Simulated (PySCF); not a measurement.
Ga(F)(Cl)2(SH2) (Cl2FGaH2S), SMILES S.[Ga]([Cl])([Cl])[F] (of its parts, which are bonded in the computed structure), neutral, multiplicity 1.

Coordinates come from a B3LYP-D3(BJ)/def2-SVP optimisation. The geometry has at least one imaginary mode, so it is a saddle point at that level. The structure was generated by enumeration; whether it is a known compound was not checked.

Calculation: PBE/def2-TZVP (PySCF).

The molecule is in vacuum.

Computed frontier levels, gap, dipole moment and polarisability:
The highest occupied level comes out as -7.54 eV and the lowest empty level comes out as -2.08 eV. The orbital gap comes out as 5.46 eV and the dipole moment comes out as 0.929 e·Å. The quadrupole, principal values (traceless, Buckingham form, about the centre of nuclear charge) is -8.75, -4.08, 12.83 D·Å, the mean static polarisability comes out as 72.9 bohr³ (10.81 Å³) and the polarisability, principal values is 59.9, 78.0, 80.8 bohr³.
